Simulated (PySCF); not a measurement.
Chain-length series, n-germane fluoro/fluoro (end groups after the name). Gas-phase values, no solvent. One relaxed conformer stands for each flexible species; it need not be the lowest. Strings in code marks are SMILES.

Level of theory: PySCF with PBE-D3(BJ)/def2-TZVP // PBE-D3(BJ)/def2-SVP. All candidates: neutral, multiplicity 1. Delta-SCF ions had no search for a lower state. Excitations are Tamm–Dancoff values on a coarser integration grid. The basis has no diffuse functions, so Rydberg states are missing or too high.

```json
{
  "HOMO": "-6.87 eV",
  "brightest of the four lowest singlets (TDA)": "5.29 eV",
  "vertical ionisation energy (Delta-SCF)": "9.15 eV"
}
```

### Question
Identify which member has these values.
A) `[F][GeH2][GeH2][GeH2][GeH2][GeH2][GeH2][GeH2][F]`
B) `[F][GeH2][GeH2][GeH2][GeH2][F]`
C) `[F][GeH2][GeH2][GeH2][F]` (F–Ge–Ge–Ge torsion 178°, Ge–Ge–Ge–F torsion 178°)
D) `[F][GeH2][GeH2][GeH2][GeH2][GeH2][GeH2][GeH2][GeH2][GeH2][F]`

### Answer
B, `[F][GeH2][GeH2][GeH2][GeH2][F]`. The others give `[F][GeH2][GeH2][GeH2][F]` (F–Ge–Ge–Ge torsion 178°, Ge–Ge–Ge–F torsion 178°): -7.12 eV, 5.32 eV, 9.68 eV; `[F][GeH2][GeH2][GeH2][GeH2][GeH2][GeH2][GeH2][GeH2][GeH2][F]`: -6.27 eV, 4.25 eV, 7.85 eV; `[F][GeH2][GeH2][GeH2][GeH2][GeH2][GeH2][GeH2][F]`: -6.44 eV, 4.57 eV, 8.21 eV
